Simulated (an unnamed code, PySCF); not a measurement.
Molecule: CH3BFO (charge 0, doublet). It need not be the lowest isomer of its formula. 
Geometry from a B3LYP-D3(BJ)/def2-TZVP (unnamed code) optimisation:
```
C
H 1 1.0884
H 1 1.0884 2 109.56
H 1 1.0893 2 110.04 3 121.11
O 1 1.4425 2 107.97 3 -117.35
B 5 1.3282 1 123.80 2 -120.81
F 6 1.3299 5 124.58 1 0.00
```
Charge 0, spin multiplicity 2.

Wanted: atomisation energy (electronic, to ground-state atoms), in kJ/mol. Correlated levels leave the core frozen unless marked. UHF or UKS for open shells. No spin-orbit coupling. Non-relativistic. The coupled-cluster limit lacks core correlation, which all-electron functionals hold. CBS marks a two-point X^-3 extrapolation of the correlation energy; Hartree-Fock from the larger set.

```json
[
 {"level": "PBE0/def2-SVP", "program": "unnamed code", "atomisation energy (kJ/mol)": "2834.8"},
 {"level": "PBE0-D4/def2-TZVP", "program": "unnamed code + dftd4", "atomisation energy (kJ/mol)": "2806.4"},
 {"level": "r2SCANh/def2-TZVPD", "program": "unnamed code", "atomisation energy (kJ/mol)": "2798.2"},
 {"level": "M06-2X/def2-TZVPD", "program": "PySCF", "atomisation energy (kJ/mol)": "2822.0"},
 {"level": "CAM-B3LYP/def2-TZVPD", "program": "unnamed code", "atomisation energy (kJ/mol)": "2811.7"},
 {"level": "B2GP-PLYP-D3(BJ)/def2-TZVPD", "program": "unnamed code + dftd3", "atomisation energy (kJ/mol)": "2769.2"},
 {"level": "MP2/CBS(cc-pVTZ,cc-pVQZ)", "program": "unnamed code", "atomisation energy (kJ/mol)": "2876.5"},
 {"level": "SCS-MP2/STO-3G", "program": "unnamed code", "atomisation energy (kJ/mol)": "2647.3"},
 {"level": "CCSD(T)/6-31G*", "program": "unnamed code", "atomisation energy (kJ/mol)": "2579.3"},
 {"level": "CCSD(T)/CBS(cc-pVTZ,cc-pVQZ)", "program": "unnamed code", "atomisation energy (kJ/mol)": "2785.0"}
]
```
